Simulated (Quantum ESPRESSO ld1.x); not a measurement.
Rn41+, 45 electrons, occupied as [Ar] 3d10 4s2 4p5 4d9 4f1 (not the ground configuration). All-electron calculation, scalar-relativistic Kohn-Sham, revPBE, spin-unpolarised, spherical densities, point nucleus. Program: ld1.x of Quantum ESPRESSO 7.5.

Radial electron density D(r) = 4 pi r^2 rho(r):

r (bohr)   D(r) (e/bohr)
0.0009738          15.19
0.001258           21.52
0.001638           30.35
0.002116           41.57
0.002733           55.55
0.00353            71.94
0.00456            89.52
0.005891           105.9
0.00761            117.7
0.00983            121.8
0.0128             117.2
0.01653            109.3
0.02136            108.5
0.02759            123.8
0.03564            150.3
0.04604            165.6
0.05947            153.1
0.07682            132.3
0.1                138.7
0.1292             151.6
0.1669             118.8
0.2156             71.64
0.2785             67.92
0.3598             65.65
0.4647             31.96
0.6003             6.462
0.7817            0.4215
1.01            0.008134

D(r) has 4 maxima, at r = 0.00975, 0.0468, 0.126, 0.317 bohr, and minima at 0.0192, 0.0832, 0.247 bohr, inside which lie 1.87, 11.04, 29.39 electrons.

Timing: the calculation behind this took 0.81 s (wall time) on one thread (processor not recorded).
